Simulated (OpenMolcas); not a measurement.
At II: from CASSCF to CASPT2

* Program: OpenMolcas
* Basis: ANO-RCC-VQZP [9s8p6d4f3g]
* Scalar Hamiltonian: DKH2, point nucleus
* Active space: 4 electrons in 3 orbitals (6p)
* State averaging: 2S+1 = 3 even, 3 roots; 2S+1 = 1 even, 6 roots
* Spin-orbit coupling: state interaction with AMFI integrals over the reference wave functions, term energies averaged over their components

Methods on the same reference wave functions:
A. CASSCF
B. SS-CASPT2, IPEA 0.25 Eh, imaginary shift 0.1 Eh (closed shells correlated: 5d 6s)

Energies in cm⁻¹ above 6s² 6p⁴ ³P₂.

```tsv
Level	A	B
6s² 6p⁴ ³P₂	0.0	0.0
6s² 6p⁴ ³P₀ [57 %]	11001	9690
6s² 6p⁴ ³P₁	20411	20880
6s² 6p⁴ ¹D₂	28224	26740
6s² 6p⁴ ¹S₀ [57 %]	55678	53540
```

From A to B the spin-free energies of the other terms of 6s² 6p⁴ shown, above ³P, scale by factors of 0.77 to 0.83.

The lowest spin-free term lies below A's lowest term by 0.572 hartree in B.

CASPT2 does not keep the components of a term degenerate, so their means are used; among the terms shown or strongly mixed into the levels shown the widest spread is 170 cm-1 (6s² 6p⁴ ¹D, B). Spin-orbit splittings of 6p shells tend to come out small when the coupling is added on scalar orbitals. With the s shell closed, the reference lacks s² → p² mixing. Levels of configurations outside the active space are missing.

A share in square brackets marks a mixed level and gives the weight of the term that names it, the lowest over the columns.

Run times: of two timed runs behind this, the shorter needed 4.8 s of wall time and the longer 6.5 s, on one thread (processor not recorded).
